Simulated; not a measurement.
Reaction (redistribution): `CCB(S)O[SiH3]` + `[F][InH][SH]` → `CCBS` + `[F][In]([SH])[O][SiH3]`

Gas-phase electronic energies from the program, PBE0-D4/def2-TZVP geometries. CBS: MP2 limit from def2 TZ/QZ plus the TZ coupled-cluster correction, frozen cores. This one scheme is used for every species. Functionals use def2-TZVPP. B3LYP here is the variant with VWN-RPA as its local correlation; programs differ in this. Elements past krypton have def2 core potentials. For In outer-core shells are correlated without core-valence functions, which leaves a few kJ/mol of doubt a bond. One conformer a species, not always the lowest.

```json
{"level": "B3LYP", "ΔE (eV)": "0.93"}
{"level": "MP2/def2-TZVPP", "ΔE (eV)": "0.89"}
{"level": "SCS-MP2/def2-QZVPP", "ΔE (eV)": "0.83"}
{"level": "MP2/CBS(def2)", "ΔE (eV)": "0.85"}
```

(1) What does CCSD(T)/CBS give? (Best estimate.)

Largest T1 diagnostic among the species: 0.016.

Results:

(1) Computed: +0.87 eV. The listed levels differ from it by 0.06, 0.02, -0.04, -0.02 eV.

The D4 term adds +0.08 eV with B3LYP and +0.04 eV with PBE0; it sums over pairs of atoms, weighted by their polarisabilities, and B3LYP, whose exchange is more repulsive, gets the larger term. From PBE to PBE0 (25 % exact exchange), in def2-TZVPP and without D4, ΔE moves by +0.05 eV.

CCSD(T)/CBS has its own doubt, a few kJ/mol and more with outer-core shells, so smaller differences from it don't rank the levels.

Wall-clock times of runs on species here (5 to 15 atoms): PBE0-D4/def2-TZVPP single point (4 runs), 2 to 6.5 s each on 2 to 4 threads, plus one NVIDIA H100 GPU for one of the runs; PBE0-D4/def2-TZVP vibrational analysis (3 runs), 53 s to 4.4 min each on 2 to 4 threads. They ran on AMD EPYC 7R13 or Arm Neoverse N1 (where recorded). Some hosts and some GPUs were shared, so the times are rough. The program was a development build.
